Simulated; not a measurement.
Ti4+, 18 electrons, occupied as [Ar] (the NIST ground configuration).

All-electron calculation, non-relativistic Kohn-Sham, exchange-only PBE, spin-polarised, spherical densities, point nucleus. Program: a radial shooting solver on a logarithmic mesh with Libxc functionals.

Energy parts (Ry):
| part | energy |
|---|---|
| total | -1689.91742 |
| kinetic | 1689.91742 |
| electron-nucleus | -3934.54060 |
| Hartree | 633.57955 |
| exchange | -78.87378 |

Orbitals (lengths in bohr, moments of r in powers of bohr; <r^-3> diverges for s and p1/2):
orbital	occ.	eigenvalue (Ry)	<r^-3>	<r>	<r^2>	<1/r>
1s	2	-359.4295	-	0.07018	0.006609	21.53
2s	2	-43.00906	-	0.3276	0.1268	4.492
2p	6	-36.57866	257.9	0.2909	0.1043	4.429
3s	2	-8.20388	-	0.9821	1.106	1.430
3p	6	-6.46561	32.96	1.031	1.239	1.325

The highest occupied level is 3p at -87.969 eV. Virial ratio -V/T = 2.00000. The density falls to 0.001 e/bohr^3 at r = 2.54 bohr. Summed over all electrons, <r^2> = 10.54 bohr^2, which gives a Langevin (diamagnetic) susceptibility term of -8.35 x 10^-6 cm^3/mol.

Time and hardware: the run behind this took 0.18 s (wall time) on one thread (processor not recorded).
